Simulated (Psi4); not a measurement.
CH2N, charge +1, singlet, at a GFN2-xTB geometry.

Here is a job for Psi4.
```
memory 2 GB

molecule mol {
1 1
  C    -0.000000   -0.000000   -0.600338
  N     0.000000    0.000000    0.532667
  H    -0.000000   -0.000000   -1.674882
  H     0.000000    0.000000    1.548240
}

set basis def2-sv(p)
set reference rhf

energy('ccsd')
print_variables()
```

Q: What does this run give for the nuclear repulsion energy, MP2 correlation energy?

A: 
- nuclear repulsion energy: 29.5385 Eh
- MP2 correlation energy: -0.2769 Eh
